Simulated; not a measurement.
Results of a calculation; reference values are marked as such.
Question: Valence configurations of the dubnium ion Db+ (all share [Rn]). Code: a radial shooting solver on a logarithmic mesh with Libxc functionals. Model: Dirac Kohn-Sham, PBEsol, spin-unpolarised, spherical densities, point nucleus; open shells are shared between the two j in proportion to 2j + 1. Order these by energy: 5f12 6d2 7s2 7p2; 5f14 6d3 7s1; 5f14 6d4; 5f14 6d2 7s2; 5f14 7s2 7p2; 5f13 6d3 7s1 7p1; 5f14 6d1.5 7s2 7p0.5; 5f14 6d3 7p1; 5f14 6d2 7s1 7p1; 5f14 6d2.5 7s1.5.

Answer: From the lowest, in eV above it: 5f14 6d2 7s2 0.000; 5f14 6d2.5 7s1.5 1.419; 5f14 6d1.5 7s2 7p0.5 2.060; 5f14 6d3 7s1 2.906; 5f14 6d4 6.063; 5f14 6d2 7s1 7p1 6.726; 5f14 6d3 7p1 9.349; 5f14 7s2 7p2 10.033; 5f13 6d3 7s1 7p1 30.258; 5f12 6d2 7s2 7p2 65.166. NIST lists [Rn] 5f14 6d2 7s2 as the ground configuration; this level of theory agrees among the configurations tried. The energies are those of spherical spin-averaged densities, not of single terms.

Timing: 10 timed runs behind this took 0.22 to 0.25 s of wall time each (median 0.23 s), on one thread (processor not recorded).
